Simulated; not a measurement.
Results of a calculation; reference values are marked as such.
The iron ion Fe3+, configuration [Ar] 3d5. Level of theory: scalar-relativistic Kohn-Sham, r2SCAN, spin-polarised, spherical densities, finite nucleus; open shells are filled with parallel spins first; meta-GGA in the generalised Kohn-Sham scheme; Fermi nuclear charge, rms radius 3.7377 fm (a radial shooting solver on a logarithmic mesh with Libxc functionals).

Normalised radial functions P(r) = r R(r), r in bohr:

r           3s up    3p up  3p down
0.003528   0.1026   0.0027   0.0026
0.004485   0.1265   0.0042   0.0041
0.005701   0.1549   0.0066   0.0065
0.007247   0.1879   0.0102   0.0101
0.009213   0.2251   0.0159   0.0157
0.01171    0.2655   0.0247   0.0243
0.01489    0.3065   0.0380   0.0374
0.01893    0.3437   0.0578   0.0570
0.02406    0.3704   0.0869   0.0857
0.03059    0.3767   0.1284   0.1265
0.03889    0.3502   0.1854   0.1827
0.04943    0.2774   0.2603   0.2565
0.06284    0.1475   0.3521   0.3469
0.07989   -0.0411   0.4543   0.4475
0.1024    -0.2790   0.5531   0.5446
0.1301    -0.5040   0.6118   0.6020
0.1654    -0.6488   0.5931   0.5827
0.2103    -0.6272   0.4541   0.4445
0.2674    -0.3790   0.1720   0.1650
0.3399     0.0805  -0.2314  -0.2327
0.4321     0.6337  -0.6759  -0.6713
0.5493     1.0825  -1.0322  -1.0228
0.6983     1.2506  -1.1783  -1.1699
0.8877     1.0998  -1.0757  -1.0746
1.128      0.7560  -0.7985  -0.8050
1.435      0.4015  -0.4768  -0.4872
1.824      0.1582  -0.2212  -0.2311
2.318      0.0433  -0.0755  -0.0819
2.947      0.0076  -0.0176  -0.0203
3.747      0.0008  -0.0026  -0.0032

3s up: eigenvalue -137.09 eV, 2 radial nodes at r = 0.0762, 0.328 bohr, <r> = 0.802 bohr, 90 % of the charge inside 1.20 bohr. 3p up: eigenvalue -101.50 eV, 1 radial node at r = 0.298 bohr, <r> = 0.842 bohr, 90 % of the charge inside 1.29 bohr. 3p down: eigenvalue -93.778 eV, 1 radial node at r = 0.297 bohr, <r> = 0.851 bohr, 90 % of the charge inside 1.31 bohr.

Cost: the calculation behind this needed 0.17 s (wall time) on one thread (processor not recorded).
